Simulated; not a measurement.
Values are calculated unless marked as measured or tabulated.
No4+, 98 electrons, occupied as [Xe] 4f14 5d10 5f12 6s1.5 6p6 6f0.5 (fractional occupations, a model configuration). Code: a radial shooting solver on a logarithmic mesh with Libxc functionals. Model: scalar-relativistic Kohn-Sham, PBE, spin-polarised, spherical densities, finite nucleus; open shells are filled with parallel spins first (spin-orbit coupling, left out, can overturn this in heavy ions); Fermi nuclear charge, rms radius 5.9 fm (estimated from 0.836 A^(1/3) + 0.57 fm).

X-ray form factor f0, the Fourier transform of the density (f0(0) = 98):

| sin(theta)/lambda (1/angstrom) | f0 (electrons) |
|---|---|
| 0.05 | 97.106 |
| 0.1 | 94.670 |
| 0.15 | 91.163 |
| 0.2 | 86.979 |
| 0.25 | 82.434 |
| 0.3 | 77.816 |
| 0.4 | 69.171 |
| 0.5 | 61.871 |
| 0.6 | 55.882 |
| 0.8 | 46.724 |
| 1 | 40.027 |
| 1.25 | 33.747 |
| 1.5 | 28.748 |
| 2 | 21.001 |

The calculation behind this needed 0.34 s on one thread of AMD EPYC 7R43. The host was shared with other jobs, which can slow a run.
